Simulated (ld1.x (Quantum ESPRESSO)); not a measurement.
**Plane-wave convergence, TM potential for thorium (Th)**

thorium (Th), norm-conserving Troullier–Martins (Kleinman–Bylander form), made with ld1.x (Quantum ESPRESSO) 7.5 (LDA (PZ), non-relativistic). Core [Rn], reference 5f0 6d2 7s0 7p0 (charge +2). Waves: 7p (bound, empty): rc 4.20 bohr; 6d (bound): rc 3.00 bohr; 5f (bound, empty): rc 1.85 bohr; 7s (bound, empty): rc 3.30 bohr. Local part: the s channel. Core correction: none.

The pseudo-atom Hamiltonian at the reference potential is diagonalised in spherical Bessel functions j_l(qr) that vanish at 20 bohr, with q² up to the cutoff. All-electron valence levels (Ry): 7p -0.7328, 6d -1.1779, 5f -1.6689, 7s -0.9698.

**Question.** How do the lowest levels (Ry) of each channel move with the cutoff, and are there ghosts?

**Answer.**

```tsv
cutoff (Ry)	p #1	p #2	d #1	f #1	s #1	s #2	Σ f·Δε (mRy)
8	-0.7327	-0.3314	-1.1726	-0.3210	-0.9677	-0.4140	10.6
10	-0.7327	-0.3314	-1.1773	-0.3211	-0.9681	-0.4141	1.2
12	-0.7328	-0.3314	-1.1777	-0.3217	-0.9690	-0.4143	0.4
15	-0.7328	-0.3314	-1.1777	-0.3235	-0.9695	-0.4145	0.4
18	-0.7328	-0.3314	-1.1779	-0.3251	-0.9695	-0.4146	0.1
400	-0.7328	-0.3314	-1.1779	-1.6689	-0.9698	-0.4146	0.0
```

Result: no extra level below or beside the all-electron valence levels (p, d, f, s tested); 10 mRy is reached at 10 Ry and 1 mRy at 12 Ry.

The cutoffs count occupied waves only; the empty 5f level needs 80 Ry at the loose tolerance.

The calculation behind this took 2.1 s of wall time on one thread (processor not recorded).
